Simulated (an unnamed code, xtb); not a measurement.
One start, two levels: Re(O)3(Me) (intended: SMILES [CH3][Re](=[O])(=[O])=[O]), torsions set: O2-Re1-C5-H6 = 120 deg.

```xyz
8

Re     0.7388    -0.0865    -0.8988
O     -0.3235     0.4613    -2.0377
O      1.8672     0.9540    -0.2864
O      0.9871    -1.7134    -0.7563
C     -0.6485     0.0749     0.7900
H     -0.7850    -0.9101     1.2383
H     -1.6062     0.4552     0.4267
H     -0.2298     0.7644     1.5240
```
Charge 0, spin multiplicity 1.

With GFN2-xTB in xtb 6.7.1 the first stationary point (first-order saddle, 108i cm⁻¹; C3v, probably held by the symmetry of the start) lies 0.002 eV below the start; after following the imaginary mode down by a further 0.030 eV, the intended bonds are there; point group C3v.

Question: What does PBE0-D3(BJ)/def2-TZVP with def2 ECPs, restricted in the unnamed code give from the same start?

Answer: The same connectivity: the first stationary point (minimum) lies 0.82 eV below the start; the intended bonds are there; point group C3v.
Distances (Å): Re1–O2 1.696, Re1–O3 1.696, Re1–O4 1.696, Re1–C5 2.074, C5–H6 1.092, C5–H7 1.092, C5–H8 1.092; angles (°): O2–Re1–O3 112.8, O2–Re1–O4 112.8, O2–Re1–C5 105.9, O3–Re1–O4 112.8, O3–Re1–C5 105.9, O4–Re1–C5 105.9, Re1–C5–H6 109.0, Re1–C5–H7 109.0, Re1–C5–H8 109.0, H6–C5–H7 109.9, H6–C5–H8 109.9, H7–C5–H8 109.9. Spin–orbit coupling is left out, which matters for heavy atoms. Bonds are judged by distance (1.2 times the sum of covalent radii, 1.32 for bridging hydrogen, 1.5 where pieces are held stiffly; atoms across a flat four-ring of two O, N, S or halogen bridges, and doubly bridged s-block atoms, are not joined).
